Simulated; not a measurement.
Consider the hydrogenolysis of a C–C bond: `Cc1ccncc1C` + H₂ → `Cc1cccnc1` + CH₄.

Program: an electronic-structure code. Geometries: PBE0-D4/def2-TZVP. ΔE: electronic, gas phase. CCSD(T)/CBS adds triple-zeta CCSD(T) − MP2 to the extrapolated MP2 energy (def2 sets, frozen cores). This one scheme is used for every species. DFT in def2-TZVPP. B3LYP here is the variant with VWN-RPA as its local correlation; programs differ in this.

Is it downhill or uphill in electronic energy at CCSD(T)/CBS, and by how much? (Best estimate.)

The program gave: Downhill: ΔE = -53.1 kJ/mol.

What do these levels give: revPBE-D4, B97M-V, PBE0-D4, r2SCANh-D4, B2PLYP, PBE-QIDH, BLYP, r2SCAN, B3LYP, r2SCANh, SCS-MP2/def2-TZVPP, CCSD(T)/def2-TZVPP? (An estimate is asked.)

Computed: revPBE-D4 -44.4, B97M-V -58.1, PBE0-D4 -53.1, r2SCANh-D4 -53.8, B2PLYP -61.4, PBE-QIDH -54.8, BLYP -68.9, r2SCAN -55.5, B3LYP -68.2, r2SCANh -56.4, SCS-MP2/def2-TZVPP -54.1, CCSD(T)/def2-TZVPP -54.0 kJ/mol.

Largest T1 diagnostic among the species: 0.011.

In def2-TZVPP, CCSD(T) changes the Hartree–Fock value by +24.4 kJ/mol (the triples alone add +4.9 kJ/mol) and MP2 changes it by +30.2 kJ/mol. Leaving LDA and LC-ωPBE aside and taking each functional with its dispersion term where it has one, the values spread over 17.0 kJ/mol, from B2PLYP to revPBE-D4. LDA lies +15.0 kJ/mol from PBE without D4.

Wall-clock times of runs on species here (2 to 17 atoms): PBE0-D4/def2-TZVP vibrational analysis (3 runs), 0.15 s to 2.9 min each on 2 threads, plus one NVIDIA H100 GPU for one of the runs; PBE0-D4/def2-TZVP relaxation (4 runs), 0.15 to 67 s each on 2 threads, plus one NVIDIA H100 GPU for 2 of the runs. The processor was AMD EPYC 7R13 (where recorded). Some hosts and some GPUs were shared, so the times are rough. The program was a development build.
